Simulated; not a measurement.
`N=C1O[SiH]1N` + `COB[SiH2][SiH3]` → `CO[SiH]1OC1=N` + `NB[SiH2][SiH3]`  (redistribution)

Program: an electronic-structure code. Geometries: PBE0-D4/def2-TZVP. ΔE: electronic, gas phase. CBS: MP2 limit from def2 TZ/QZ plus the TZ coupled-cluster correction, frozen cores. Functionals use def2-TZVPP. Each species was taken in one conformer, which may not be the lowest.

`N=C1O[SiH]1N`:

Z-matrix (Å, degrees):
```
Si
N 1 1.679
C 1 1.788 2 125.2
O 1 1.688 2 120.7 3 57.7
H 1 1.474 2 108.3 3 -164.0
H 2 1.005 1 122.5 3 170.6
H 2 1.006 1 124.1 3 -11.4
N 3 1.245 1 166.5 2 -73.2
H 8 1.023 3 111.3 1 174.8
```

`COB[SiH2][SiH3]`:

Cartesian coordinates in Å:
```
C -1.371 -1.353 -2.138
O -0.383 -1.118 -1.151
B 0.124 0.100 -0.913
Si 1.472 0.314 0.577
Si 0.354 1.099 2.482
H -2.255 -1.772 -1.654
H -0.984 -2.079 -2.855
H -1.637 -0.427 -2.655
H -0.271 1.038 -1.562
H 2.162 -0.959 0.932
H 2.508 1.328 0.224
H -0.307 2.402 2.192
H 1.287 1.294 3.625
H -0.699 0.132 2.898
```

`CO[SiH]1OC1=N`:

Cartesian coordinates in Å:
```
C 1.226 1.299 -0.625
O 0.270 0.571 -1.382
Si -0.735 -0.543 -0.796
O -0.164 -1.710 0.272
C -1.046 -0.820 0.942
N -1.411 -0.772 2.131
H 1.374 2.263 -1.112
H 2.173 0.758 -0.602
H 0.883 1.464 0.400
H -1.581 -0.987 -1.912
H -0.990 -1.522 2.685
```

`NB[SiH2][SiH3]`:

Cartesian coordinates in Å:
```
N 0.162 -1.978 1.392
B -0.053 -0.609 1.350
Si 0.841 0.546 -0.036
Si -0.731 1.294 -1.604
H 0.785 -2.463 0.768
H -0.290 -2.585 2.057
H -0.815 -0.140 2.149
H 1.908 -0.189 -0.783
H 1.472 1.752 0.575
H -1.820 2.053 -0.930
H -0.109 2.181 -2.626
H -1.347 0.137 -2.311
```

| species | ωB97X-V energy (Eh) |
| --- | --- |
| `N=C1O[SiH]1N` | -514.73133 |
| `COB[SiH2][SiH3]` | -722.53098 |
| `CO[SiH]1OC1=N` | -573.91625 |
| `NB[SiH2][SiH3]` | -663.36029 |

(1) Work out ΔE.

Largest T1 diagnostic among the species: 0.015.

Answers

(1) ΔE = (-573.91625) + (-663.36029) − (-514.73133) − (-722.53098) = -0.01423 Eh = -8.9 kcal/mol. CCSD(T)/CBS gives -8.9 kcal/mol.

Wall times of runs on species here (9 to 14 atoms): PBE0-D4/def2-TZVPP single point (4 runs), 1.5 to 4.1 s each on 2 to 4 threads; wB97X-V/def2-TZVPP single point (4 runs), 3.7 to 11 s each on 2 to 4 threads; PBE0-D4/def2-TZVP relaxation (4 runs), 20 to 72 s each on 2 to 4 threads; PBE0-D4/def2-TZVP vibrational analysis, 2.9 min on 2 threads; CCSD(T)/def2-TZVPP single point (4 runs), 53 s to 16 min each on 2 to 4 threads. They ran on various Arm Neoverse and Intel Xeon processors. The hosts were shared with other jobs. The program was a development build.
